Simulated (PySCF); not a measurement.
Isomers of C4H13GeN and their computed core-level spectra.

The calculation used delta-SCF UKS SCAN, pcX-2 on the ionised atom, pcseg-1 elsewhere, spin-free X2C (PySCF 2.14.0). Geometries: PBE0-D3(BJ)/def2-SVP; isolated species, one conformer each.

Line lists (1s up to Mg, 2p3/2 beyond, nothing for Ge; areas count atoms within a level, one atom standing for each set equivalent by bonding):
1. C 1s: 289.85 (area 2), 291.10 (area 2) eV; N 1s: 403.67 eV
2. C 1s: 290.15 (area 1), 290.30 (area 1), 291.12 (area 1), 291.20 (area 1) eV; N 1s: 403.73 eV
3. C 1s: 290.19 (area 1), 290.27 (area 2), 291.22 (area 1) eV; N 1s: 403.76 eV
4. C 1s: 289.82 (area 3), 291.16 (area 1) eV; N 1s: 403.65 eV

Structures:
A. GeMe3(NHMe) (`[NH]([Ge]([CH3])([CH3])[CH3])C`)
B. GeH2Me(NHiPr) (`[CH3][GeH2][NH]C(C)C`)
C. GeH2Me(NMeEt) (`[CH3][GeH2][N](C)CC`)
D. GeHMe2(NMe2) (`[CH3][GeH]([N](C)C)[CH3]`)

Question: Match each list to its structure.

Answer: 
- 1 = D: no other candidate has these counts of sites. C 1s: 289.85 carbon bonded to Ge and 3 H (×2), 291.10 carbon bonded to N and 3 H (×2); N 1s: 403.67 nitrogen bonded to 2 C and Ge.
- 2 = C: no other candidate has these counts of sites. C 1s: 290.15 carbon bonded to Ge and 3 H, 290.30 carbon bonded to C and 3 H, 291.12 carbon bonded to C, N and 2 H, 291.20 carbon bonded to N and 3 H; N 1s: 403.73 nitrogen bonded to 2 C and Ge.
- 3 = B: no other candidate has these counts of sites. C 1s: 290.19 carbon bonded to Ge and 3 H, 290.27 carbon bonded to C and 3 H (×2), 291.22 carbon bonded to 2 C, N and H; N 1s: 403.76 nitrogen bonded to C, Ge and H.
- 4 = A: no other candidate has these counts of sites. C 1s: 289.82 carbon bonded to Ge and 3 H (×3), 291.16 carbon bonded to N and 3 H; N 1s: 403.65 nitrogen bonded to C, Ge and H.

Run times: 4 timed runs behind this (inputs of 19 atoms) needed 41 s to 2.5 min of wall time each, on one thread of various AMD EPYC, Arm Neoverse and Intel Xeon processors. The hosts were shared, so the times are rough.
